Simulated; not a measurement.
Kinetic energies: the exact non-interacting value of the Kohn-Sham orbitals and orbital-free approximations, as 100 (|E| - |E exact|)/|E exact|, negative where the magnitude is too small. Species: Ag [Kr] 4d10 5s1; Sn3+ [Kr] 4d10 5s1; B4+ 1s1. Calculated with a radial shooting solver on a logarithmic mesh with Libxc functionals: non-relativistic Kohn-Sham, exchange-only PBE, spin-polarised, spherical densities, point nucleus. Every spin shell is full or empty, so the densities are truly spherical. Functionals are evaluated on that one density, not self-consistently.

functional            Ag     Sn3+      B4+
exact (hartree)  5197.11  6020.43  12.4680
Thomas-Fermi       -5.39    -5.29    -8.39
TF + vW           +37.02   +36.29   +91.61
TF + vW/9          -0.68    -0.67    +2.73
TF + vW/5          +3.09    +3.03   +11.61
LC94               +0.07    +0.07    +2.23
APBEK              +0.13    +0.13    +2.07
Pearson            -0.93    -0.91    -2.35
LKT               +19.65   +19.21   +62.55
DePristo-Kress     -0.08    -0.09    +2.87
Ernzerhof          -0.39    -0.39    +6.63

Timing: 3 timed runs behind this needed 0.09 to 0.33 s of wall time each, on one thread (processor not recorded).
